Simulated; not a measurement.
A nudged elastic band was laid between two geometries of AlH3O3 + CH4 (12 atoms, charge 0, multiplicity 1).

These are results of UKS BLYP-D4/6-31G*, not measurements.

```json
{"movable images": "7", "climbing image": "yes", "spring": "5.0 eV/Å²", "optimiser": "quadratic models (default)", "start path": "through a guess of the saddle point", "force threshold": "0.05 eV/Å", "iteration limit": "60", "end points": "relaxed"}
```

Initial state:

```xyz
12
Properties=species:S:1:pos:R:3
Al 1.163 0.447 0.061
O 0.641 1.983 -0.525
O 1.234 0.150 1.759
O 1.722 -0.751 -1.046
H -1.652 0.388 -0.458
C -1.690 -0.650 -0.088
H 0.669 2.127 -1.491
H 0.962 0.876 2.353
H 2.070 -1.583 -0.672
H -2.733 -1.003 -0.107
H -1.312 -0.688 0.946
H -1.073 -1.296 -0.733
```

Final state:

```xyz
12
Properties=species:S:1:pos:R:3
Al 0.401 -0.060 0.274
O 0.130 1.614 -0.896
O 1.224 0.409 1.737
O 1.556 -0.473 -1.020
H -0.692 1.542 -1.430
C -1.387 -0.894 0.252
H 0.867 1.225 -1.462
H 0.697 0.534 2.548
H 2.476 -0.653 -0.747
H -2.166 -0.272 0.730
H -1.379 -1.860 0.789
H -1.728 -1.113 -0.777
```

Task: Which bonds break or form, and what moves?

Result: Bonds broken: H5–C6. Bonds formed: Al1–C6, O2–H5. AlH3O3 + CH4 becomes CH7AlO3.

Task: What energy profile does the band end with?

Result: It converged. The highest image is number 5 of 0 to 8, 144.9 kJ/mol above the first end and 74.1 kJ/mol above the last; the last end lies 70.8 kJ/mol above the first. A vibrational analysis at the climbing image gives one clearly imaginary mode, 1144i cm⁻¹: a first-order saddle point. The orbitals stay closed-shell, which can raise the energy where a bond breaks towards radicals; this wasn't checked here.

| image | path coordinate (Å) | energy (kJ/mol) | H5–C6 (Å) | Al1–C6 (Å) | O2–H5 (Å) |
| --- | --- | --- | --- | --- | --- |
| 0 | 0.00 | 0.0 | 1.10 | 3.06 | 2.79 |
| 1 | 0.62 | 0.3 | 1.10 | 3.09 | 2.67 |
| 2 | 1.24 | 1.4 | 1.10 | 3.11 | 2.53 |
| 3 | 1.87 | 7.7 | 1.10 | 2.91 | 2.24 |
| 4 | 2.49 | 45.4 | 1.14 | 2.48 | 1.81 |
| 5 | 3.11 | 144.9 | 1.51 | 2.14 | 1.21 |
| 6 | 3.80 | 97.4 | 2.14 | 2.00 | 1.00 |
| 7 | 4.48 | 77.0 | 2.65 | 1.98 | 0.98 |
| 8 | 5.17 | 70.8 | 3.04 | 1.97 | 0.98 |

Task: What is the geometry of the highest image?

Result: 
```xyz
12
Properties=species:S:1:pos:R:3:forces:R:3
Al 0.662 0.029 0.198 0.02 -0.01 0.01
O 0.020 1.610 -0.636 0.02 0.03 -0.02
O 1.200 0.171 1.839 -0.02 0.01 0.00
O 1.664 -0.827 -0.928 -0.02 0.01 0.03
H -0.833 0.749 -0.578 -0.01 -0.01 0.02
C -1.377 -0.573 -0.078 0.03 0.01 -0.01
H 0.352 1.686 -1.559 0.00 0.02 0.00
H 0.860 0.902 2.387 0.01 0.00 0.00
H 2.500 -1.187 -0.577 0.01 -0.01 -0.02
H -2.261 -0.115 0.398 0.01 -0.03 0.00
H -1.119 -1.432 0.578 -0.03 0.01 -0.02
H -1.669 -1.015 -1.045 -0.03 -0.03 0.02
```

Task: What are the harmonic wavenumbers there?

Result: 1144i, 48, 91, 147, 193, 219, 236, 253, 373, 448, 521, 592, 648, 668, 689, 743, 770, 793, 896, 1265, 1314, 1463, 1527, 1816, 2927, 3004, 3054, 3580, 3689, 3695 cm⁻¹.

The run took 4 min on 2 threads of Intel(R) Xeon(R) Platinum 8488C (Sapphire Rapids) (shared host), peak memory 0.18 GiB.
